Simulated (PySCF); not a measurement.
Several orderings of computed values.

Each SMILES stands for a single optimised conformer of the isolated species, non-relativistic unless stated. Electronic properties by PySCF.

The conformers computed, where there is a choice (atom-mapped SMILES and torsion angles):
- `[CH3:1][C:2](=[O:3])[C@@H:4]([SH:5])[CH:6][F:7]`: C1–C2–C4–S5 142°, C2–C4–C6–F7 132°, H–S5–C4–C2 33°
- `[CH3:1]/[C:2]([CH2:3][F:4])=[C:5](/[Cl:6])[CH:7][Cl:8]`: C1–C2–C3–F4 1°, C2–C5–C7–Cl8 0°
- `[CH3:1][Si:2]([CH3:3])([CH3:4])[CH2:5][C:6]#[P:7]`: C1–Si2–C5–C6 60°
- `[CH2:1][CH2:2][CH2:3][O:4][SiH2:5][NH2:6]`: C1–C2–C3–O4 70°, C2–C3–O4–Si5 -58°, C3–O4–Si5–N6 -54°, H–N6–Si5–O4 54°, H–N6–Si5–O4 -170°
- `[CH2:1]=[N:2][CH2:3][C:4]1[CH2:5][C@@H:6]([F:7])[S:8]1`: C1–N2–C3–C4 -102°, N2–C3–C4–C5 -60°
- `[CH3:1][CH:2][Si@H:3]([OH:4])[NH:5][CH3:6]`: C1–C2–Si3–O4 -35°, C2–Si3–N5–C6 -61°, H–O4–Si3–C2 -61°
- `[CH2+:1][CH:2][CH2:3][O:4][CH3:5]`: C1–C2–C3–O4 175°, C2–C3–O4–C5 -160°

Question: Rank by smallest rotational constant, highest first (GFN2-xTB).
A. `C[C@@H]1O[C@H]1C`
B. `[CH2][S@@](C)=O` [radical]
C. `CC(=O)[C@@H](S)[CH]F` [radical]
D. `C/C(CF)=C(/Cl)[CH]Cl` [radical]
E. `[CH2]CCO[SiH2]N` [radical]
F. `O=C([O-])C#Cn1cccc1`
G. `F[C@@H]1C[C](S1)CN=C` [radical]
H. `C[Si](C)(C)CC#P`

Answer: B (4.285 GHz), A (3.102 GHz), E (1.683 GHz), C (1.187 GHz), G (1.068 GHz), H (0.880 GHz), D (0.624 GHz), F (0.504 GHz).

Q: By how much do the two ends of that ranking differ?

A: By 3.781 GHz, between `[CH2][S@@](C)=O` [doublet state] and `O=C([O-])C#Cn1cccc1`.

Question: Rank by isotropic g value, highest first (unrestricted B3LYP/pcH-1, mean-field spin–orbit at GFN2-xTB geometries).
A. `CN[Si@@H](O)[CH]C` [radical]
B. `C=NC[C]1C[C@@H](F)S1` [radical]
C. `CC(=O)[C@@H](S)[CH]F` [radical]
D. `O(C)C[CH][CH2+]` [radical]

Answer: D (2.00524), C (2.00427), B (2.00413), A (2.00258).

Cost: 10 timed runs behind this (inputs of 9 to 18 atoms) needed 18 s to 1.8 min of wall time each (median 59 s), on one thread of various Arm Neoverse and Intel Xeon processors (where recorded). Some hosts were shared, so the times are rough.
